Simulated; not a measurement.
Reaction (redistribution): `CN[SiH](N)S` + `[SiH3]C1=C[Se][SiH2]1` → `CN[SiH](N)[SiH3]` + `SC1=C[Se][SiH2]1`

Gas-phase electronic energies from the program, PBE0-D4/def2-TZVP geometries. CCSD(T)/CBS is the MP2 limit (def2-TZVPP, def2-QZVPP) plus CCSD(T) − MP2 in def2-TZVPP, frozen cores. Functionals use def2-TZVPP. B3LYP here is the variant with VWN-RPA as its local correlation; programs differ in this. For Se outer-core shells are correlated without core-valence functions, which leaves a few kJ/mol of doubt a bond. Scalar relativity is left out up to krypton. Each species was taken in one conformer, which may not be the lowest.

`CN[SiH](N)S`:

```xyz
13

C    -1.057   -1.299   -1.117
N    -0.651    0.027   -0.703
Si    0.391    0.338    0.610
N     0.198    1.989    0.983
S     2.522    0.171    0.338
H    -0.383   -1.748   -1.858
H    -1.076   -1.961   -0.248
H    -2.066   -1.289   -1.538
H    -0.648    0.699   -1.455
H     0.041   -0.702    1.617
H     0.882    2.476    1.538
H    -0.720    2.396    1.058
H     2.568   -1.097    0.776
```

`[SiH3]C1=C[Se][SiH2]1`:

Cartesian coordinates in Å:
```
Si 0.631 1.518 -0.741
C -0.017 0.027 0.137
C -0.294 -0.049 1.453
Se -0.954 -1.773 1.998
Si -0.503 -1.716 -0.263
H 0.800 2.627 0.236
H -0.308 1.946 -1.813
H 1.942 1.223 -1.380
H -0.183 0.736 2.200
H 0.579 -2.636 -0.697
H -1.693 -1.904 -1.131
```

`CN[SiH](N)[SiH3]`:

```xyz
15

C    -0.011    0.574    2.291
N    -0.153   -0.401    1.233
Si    0.525   -0.252   -0.336
N     0.738   -1.835   -0.959
Si   -0.785    0.886   -1.928
H     0.030    0.088    3.271
H     0.927    1.118    2.158
H    -0.819    1.316    2.316
H    -0.959   -0.998    1.334
H     1.763    0.555   -0.096
H     1.312   -2.508   -0.476
H     0.707   -2.011   -1.949
H    -0.936    2.317   -1.538
H    -0.186    0.855   -3.295
H    -2.152    0.297   -2.023
```

`SC1=C[Se][SiH2]1`:

Z-matrix (Å, degrees):
```
Si
Se 1 2.299
C 1 1.857 2 81.1
H 1 1.484 2 115.7 3 115.7
H 1 1.483 2 115.0 3 -114.6
C 2 1.932 1 69.7 3 0.9
S 3 1.745 1 136.5 2 -172.6
H 6 1.086 2 120.5 1 177.4
H 7 1.343 3 97.1 1 -40.2
```

```json
{"level": "PBE-D4", "ΔE (kcal/mol)": "27.7", "difference from CCSD(T)/CBS": "-5.1"}
{"level": "r2SCAN-D4", "ΔE (kcal/mol)": "31.3", "difference from CCSD(T)/CBS": "-1.5"}
{"level": "PBE0-D4", "ΔE (kcal/mol)": "29.7", "difference from CCSD(T)/CBS": "-3.1"}
{"level": "ωB97M-V", "ΔE (kcal/mol)": "33.3", "difference from CCSD(T)/CBS": "0.5"}
{"level": "PBE", "ΔE (kcal/mol)": "27.6", "difference from CCSD(T)/CBS": "-5.2"}
{"level": "r2SCAN", "ΔE (kcal/mol)": "31.3", "difference from CCSD(T)/CBS": "-1.5"}
{"level": "PBE0", "ΔE (kcal/mol)": "29.6", "difference from CCSD(T)/CBS": "-3.2"}
{"level": "B3LYP", "ΔE (kcal/mol)": "30.5", "difference from CCSD(T)/CBS": "-2.3"}
{"level": "HF/def2-TZVPP", "ΔE (kcal/mol)": "34.9", "difference from CCSD(T)/CBS": "2.1"}
{"level": "SCS-MP2/def2-TZVPP", "ΔE (kcal/mol)": "33.6", "difference from CCSD(T)/CBS": "0.8"}
{"level": "CCSD(T)/def2-TZVPP", "ΔE (kcal/mol)": "32.3", "difference from CCSD(T)/CBS": "-0.5"}
{"level": "MP2/def2-QZVPP", "ΔE (kcal/mol)": "34.7", "difference from CCSD(T)/CBS": "1.9"}
{"level": "SCS-MP2/def2-QZVPP", "ΔE (kcal/mol)": "33.9", "difference from CCSD(T)/CBS": "1.1"}
{"level": "HF/CBS(def2)", "ΔE (kcal/mol)": "35.0", "difference from CCSD(T)/CBS": "2.2"}
{"level": "MP2/CBS(def2)", "ΔE (kcal/mol)": "34.8", "difference from CCSD(T)/CBS": "2.0"}
{"level": "CCSD/CBS(def2)", "ΔE (kcal/mol)": "33.2", "difference from CCSD(T)/CBS": "0.4"}
{"level": "CCSD(T)/CBS", "ΔE (kcal/mol)": "32.8", "difference from CCSD(T)/CBS": "0"}
```

Largest T1 diagnostic among the species: 0.012.

From PBE to PBE0 (25 % exact exchange), in def2-TZVPP and without D4, ΔE moves by +2.1 kcal/mol.

CCSD(T)/CBS has its own doubt, a few kJ/mol and more with outer-core shells, so smaller differences from it don't rank the levels.

Wall times of runs on species here (9 to 15 atoms): PBE-D4/def2-TZVPP single point (4 runs), 2.9 to 6.5 s each on 2 to 4 threads, plus one NVIDIA H100 GPU for one of the runs; r2SCAN-D4/def2-TZVPP single point (4 runs), 4.9 to 13 s each on 2 to 4 threads, plus one NVIDIA H100 GPU for one of the runs; B97M-V/def2-TZVPP single point, 8 s on 4 threads; MP2/def2-QZVPP single point (4 runs), 11 to 63 s each on 2 to 4 threads, plus one NVIDIA H100 GPU for one of the runs; PBE0-D4/def2-TZVP relaxation (4 runs), 28 s to 3.5 min each on 2 to 4 threads, plus one NVIDIA H100 GPU for one of the runs; PBE0-D4/def2-TZVP vibrational analysis, 5.2 min on 4 threads. They ran on various AMD EPYC, Arm Neoverse and Intel Xeon processors. The hosts and some GPUs were shared with other jobs. The program was a development build.
